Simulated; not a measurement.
Reactions of AlH4NO2 (`[NH2][Al]([OH])[OH]`).

Computed with an electronic-structure code on PBE0-D4/def2-TZVP structures; ΔE is electronic, products minus reactants. CBS: MP2 limit from def2 TZ/QZ plus the TZ coupled-cluster correction, frozen cores. This one scheme is used for every species. Functionals use def2-TZVPP. Elements past krypton have def2 core potentials. For Ga, In outer-core shells are correlated without core-valence functions, which leaves a few kJ/mol of doubt a bond. Scalar relativity is left out up to krypton. Each species was taken in one conformer, which may not be the lowest.

```json
{"reaction": "`[NH2][Al]([OH])[OH]` + H–F → `[NH2][Al]([OH])[F]` + H₂O", "ωB97M-V (kJ/mol)": "-50"}
{"reaction": "`[NH2][Al]([OH])[OH]` + `O[SiH3]` → `O[SiH2][Al]([OH])[OH]` + NH₃", "ωB97M-V (kJ/mol)": "91"}
{"reaction": "`[NH2][Al]([OH])[OH]` + H₂S → `[OH][Al]([OH])[SH]` + NH₃", "ωB97M-V (kJ/mol)": "-23"}
{"reaction": "`[NH2][Al]([OH])[OH]` + `[OH][InH][F]` → `[NH2][AlH][OH]` + `[OH][In]([OH])[F]`", "ωB97M-V (kJ/mol)": "122"}
{"reaction": "`[NH2][Al]([OH])[OH]` + `CN[SiH](S)Cl` → `C[NH][Al]([OH])[OH]` + `N[SiH](S)Cl`", "ωB97M-V (kJ/mol)": "8"}
{"reaction": "`[NH2][Al]([OH])[OH]` + H–F → `[OH][Al]([OH])[F]` + NH₃", "ωB97M-V (kJ/mol)": "-96"}
{"reaction": "`[NH2][Al]([OH])[OH]` + `O[SiH3]` → `[OH][Al]([OH])[O][SiH3]` + NH₃", "ωB97M-V (kJ/mol)": "-71"}
{"reaction": "`[NH2][Al]([OH])[OH]` + `C=CCC(C)C` → `C=[CH][Al]([OH])[OH]` + `CC(C)CN`", "ωB97M-V (kJ/mol)": "118"}
{"reaction": "`[NH2][Al]([OH])[OH]` + `C[CH](C)[Ga]([Cl])[O][SiH3]` → `C[CH](C)[Al]([OH])[OH]` + `[NH2][Ga]([Cl])[O][SiH3]`", "ωB97M-V (kJ/mol)": "57"}
{"reaction": "`[NH2][Al]([OH])[OH]` + CH₃NH₂ → `N[CH2][Al]([OH])[OH]` + NH₃", "ωB97M-V (kJ/mol)": "102"}
```

Question: Give the CCSD(T)/CBS values in the same order. (An estimate is asked.)

Answer: Computed: -50, 89, -24, 117, 8, -93, -73, 123, 62, 105 kJ/mol.

Largest T1 diagnostic: 0.017, for `[OH][In]([OH])[F]`.

Wall times of runs on species here (2 to 18 atoms): PBE0-D4/def2-TZVPP single point (25 runs), 0.15 to 14 s each on 2 to 4 threads, plus one NVIDIA H100 GPU for 3 of the runs; PBE0-D4/def2-TZVP vibrational analysis (14 runs), 0.8 s to 4.1 min each on 2 to 4 threads, plus one NVIDIA H100 GPU for one of the runs. They ran on various AMD EPYC and Arm Neoverse processors (where recorded). Some hosts and some GPUs were shared, so the times are rough. The program was a development build.
